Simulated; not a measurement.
Ge V, configuration [Ar] 3d8 4d2 (not the ground configuration).

All-electron calculation, Dirac Kohn-Sham, PBE, spin-unpolarised, spherical densities, finite nucleus; open shells are shared between the two j in proportion to 2j + 1; Fermi nuclear charge, rms radius 4.0742 fm. Program: a radial shooting solver on a logarithmic mesh with Libxc functionals.

Energy parts (hartree):
total: -2090.46099
kinetic: 2135.03816
electron-nucleus: -4965.75261
Hartree: 817.11511
exchange-correlation: -76.86164

Orbitals (lengths in bohr, moments of r in powers of bohr):
orbital	occ.	eigenvalue (hartree)	<r^4>	<r^2>	<r>
1s1/2	2	-405.7956	0.00002275	0.002973	0.04700
2s1/2	2	-53.51577	0.004683	0.05195	0.2097
2p1/2	2	-47.94548	0.003288	0.04032	0.1812
2p3/2	4	-46.77415	0.003510	0.04181	0.1848
3s1/2	2	-9.10455	0.2957	0.4322	0.6132
3p1/2	2	-7.25375	0.3466	0.4539	0.6228
3p3/2	4	-7.08821	0.3675	0.4676	0.6323
3d3/2	3.2	-3.93247	0.5972	0.5343	0.6589
3d5/2	4.8	-3.90750	0.6089	0.5397	0.6623
4d3/2	0.8	-1.19148	57.52	6.146	2.323
4d5/2	1.2	-1.18884	58.04	6.175	2.329

The highest occupied level is 4d5/2 at -32.350 eV. Summed over all electrons, <r^2> = 20.63 bohr^2, which gives a Langevin (diamagnetic) susceptibility term of -16.3 x 10^-6 cm^3/mol. The density falls to 0.001 e/bohr^3 at r = 3.82 bohr.

Run time: the calculation behind this took 0.11 s on one thread (processor not recorded).
